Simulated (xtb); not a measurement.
CdSe (SMILES [Se]=[Cd]), singlet, at a GFN2-xTB geometry (such geometries of metal compounds can be far from the true shape), atoms displaced at random by about 0.06 Å a coordinate; GFN2-xTB (xtb 6.7.1).

A correct input:

Here is a job for xtb.
```
$ xtb mol.xyz --gfn 2 --chrg 0 --uhf 0 --ohess --json

# file mol.xyz
2

Cd     0.00103576    -0.00099220    -0.97130887
Se    -0.09229264    -0.01153566     1.28480861
```

It converges to -3.77238 Eh.

Edit:
```diff
-$ xtb mol.xyz --gfn 2 --chrg 0 --uhf 0 --ohess --json
+$ xtb mol.xyz --gfn 2 --chrg 0 --uhf 0 --ohess --iterations 3 --json
```

### Question
Predict the outcome of the edited job.

### Answer
--iterations 3 is too few SCF cycles. The run doesn't converge: `-1- scf: Self consistent charge iterator did not converge`.

Edit:
```diff
-$ xtb mol.xyz --gfn 2 --chrg 0 --uhf 0 --ohess --json
+$ xtb mol.xyz --gfn 3 --chrg 0 --uhf 0 --ohess --json
```

### Question
What happens when this is run?

### Answer
--gfn 3 names no method. The program accepts it and gives the same energy as the correct input, -3.77238 Eh, so here the slip does no harm.

Edit:
```diff
-$ xtb mol.xyz --gfn 2 --chrg 0 --uhf 0 --ohess --json
+$ xtb mol.xyz --gfn 2 --chrg 0 --uhf 0 --ohess --solvent --json
```

### Question
What happens when this is run?

### Answer
An option is misspelt. The program ignores the option; the run is otherwise unchanged.
